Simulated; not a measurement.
Reaction (ligand exchange at a B–N bond): `NCB(N)O` + HCl → `NCB(O)Cl` + NH₃

Program: an electronic-structure code. Geometries: PBE0-D4/def2-TZVP. ΔE: electronic, gas phase. CCSD(T)/CBS is the MP2 limit (def2-TZVPP, def2-QZVPP) plus CCSD(T) − MP2 in def2-TZVPP, frozen cores. This one scheme is used for every species. Functionals use def2-TZVPP. B3LYP here is the variant with VWN-RPA as its local correlation; programs differ in this. Each species was taken in one conformer, which may not be the lowest.

`NCB(N)O`:

Z-matrix (Å, degrees):
```
C
B 1 1.591
N 1 1.468 2 109.2
H 1 1.097 2 107.0 3 116.2
H 1 1.100 2 113.0 3 -127.9
O 2 1.366 1 117.4 3 -18.3
N 2 1.404 1 122.9 3 162.8
H 3 1.013 1 110.5 2 -79.0
H 3 1.011 1 111.8 2 162.1
H 6 0.970 2 106.8 1 1.1
H 7 1.003 2 123.3 1 -2.2
H 7 1.005 2 122.2 1 176.8
```

HCl:

Z-matrix (Å, degrees):
```
Cl
H 1 1.279
```

`NCB(O)Cl`:

Z-matrix (Å, degrees):
```
C
B 1 1.572
N 1 1.451 2 114.9
H 1 1.108 2 104.6 3 -125.8
H 1 1.099 2 108.4 3 122.5
Cl 2 1.767 1 120.4 3 27.5
O 2 1.348 1 123.7 3 -156.1
H 3 1.012 1 110.7 2 -41.8
H 3 1.011 1 111.6 2 -162.0
H 7 0.961 2 113.2 1 4.8
```

NH₃:

Z-matrix (Å, degrees):
```
N
H 1 1.013
H 1 1.013 2 107.1
H 1 1.013 2 107.1 3 -114.5
```

```tsv
level	ΔE (kJ/mol)
PBE-D4	28.9
B3LYP-D4	32.1
HF/CBS(def2)	29.6
MP2/CBS(def2)	26.4
```

Question: What does CCSD(T)/CBS give? (Estimate.)

Answer: The calculation gave: +29.5 kJ/mol. The listed levels differ from it by -0.6, 2.6, 0.1, -3.1 kJ/mol.

Largest T1 diagnostic among the species: 0.011.

CCSD(T)/CBS has its own doubt, a few kJ/mol and more with outer-core shells, so smaller differences from it don't rank the levels.

Wall-clock times of runs on species here (2 to 12 atoms): PBE0-D4/def2-TZVPP single point (4 runs), 0.2 to 2.4 s each; B3LYP-D4/def2-TZVPP single point (4 runs), 0.25 to 3.6 s each; PBE0-D4/def2-TZVP relaxation (4 runs), 0.65 to 34 s each; CCSD(T)/def2-TZVPP single point (4 runs), 0.25 s to 2.4 min each. They ran on 2 to 4 threads of various AMD EPYC and Arm Neoverse processors (where recorded). Some hosts were shared, so the times are rough. The program was a development build.
